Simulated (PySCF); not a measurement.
Molecule: SMILES [SiH3][S][GeH2][GeH2][SiH3], Ge2H10SSi2.

Bonds (- single, = double, # triple, : aromatic): Si1-S2 2.145 Å, S2-Ge3 2.251 Å, Ge3-Ge4 2.429 Å, Ge4-Si5 2.384 Å. Si1 carries H6, H7, H8; Ge3 carries H9, H10; Ge4 carries H11, H12; Si5 carries H13, H14, H15.

Geometry PBE0-D3(BJ)/def2-SVP throughout; GIAO in PySCF, gas phase, one conformer, non-relativistic; equivalent atoms averaged; functional PBE0.

For orientation, def2-SVP gives these absolute shieldings σ: Si1 458.5, Si5 502.2, S2 855.7, Ge3 1584.1, Ge4 1756.3, H9/H10 26.31, H6/H7/H8 26.72, H13/H14/H15 27.62, H11/H12 27.54 ppm.

A run gave: Si1 437.9, Si5 482.9, S2 844.8, Ge3 1631.8, Ge4 1805.4, H9/H10 26.75, H6/H7/H8 27.24, H13/H14/H15 28.05, H11/H12 28.07 ppm (absolute shieldings σ).

Which basis set was used in that run?
A. 6-31G
B. pcSseg-1
C. def2-TZVP
D. cc-pVDZ
E. 6-31G*

Answers

E. Si1 tells them apart best: 6-31G* gives 437.9, def2-TZVP gives 385.1, cc-pVDZ gives 462.5, pcSseg-1 gives 401.2, 6-31G gives 469.8 ppm.

Time and hardware: 6 timed runs behind this (inputs of 15 atoms) took 19 to 66 s of wall time each (median 30 s), on one thread (processor not recorded). Of these: PBE0/6-31G NMR shielding, 19 s; PBE0/def2-TZVP NMR shielding, 66 s. This isn't a like-for-like benchmark.
